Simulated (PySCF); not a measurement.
Zero-point energy (kcal/mol) of eight silicon and germanium compounds: PBE-D3(BJ) beside B3LYP-D3(BJ), computed with PySCF for isolated molecules in the bases named; differences from unrounded values. The eight are the first of their class met in an unordered collection, after screening for sound electronic states; none was chosen by its value. Each level has its own optimised geometry.

```tsv
molecule	basis	B3LYP-D3(BJ)	PBE-D3(BJ)	difference
CH4ClFOSi, SMILES CO[SiH](F)Cl	def2-SVP	35.15	34.13	-1.03
Cl3H3Si2, SMILES [SiH3][Si](Cl)(Cl)Cl	def2-SVP	19.27	18.66	-0.61
C4H12Si2, SMILES CC[C@@H]1C[SiH2][SiH2]1	def2-SVP	90.63	88.13	-2.50
CH8FNOSi2, SMILES O[SiH2]N[SiH2]CF	def2-SVP	59.82	58.01	-1.81
C3H7NSi, SMILES C([SiH2]C#C)N	def2-SVP	56.99	55.32	-1.67
CH₇FOSi₂, SMILES F[Si@@H]([SiH3])OC	def2-SVP	49.59	48.07	-1.52
CH12Si5, SMILES [SiH3][Si]1([SiH3])[SiH2]C[SiH2]1	def2-SVP	70.48	68.29	-2.19
FGeH6NSi, SMILES [NH]([SiH2]F)[GeH3]	def2-SVP	37.65	36.54	-1.12
```

PBE-D3(BJ) lies below B3LYP-D3(BJ) in 8 and above it in 0 of the eight; the mean signed difference is -1.56 and the largest -2.50 kcal/mol.
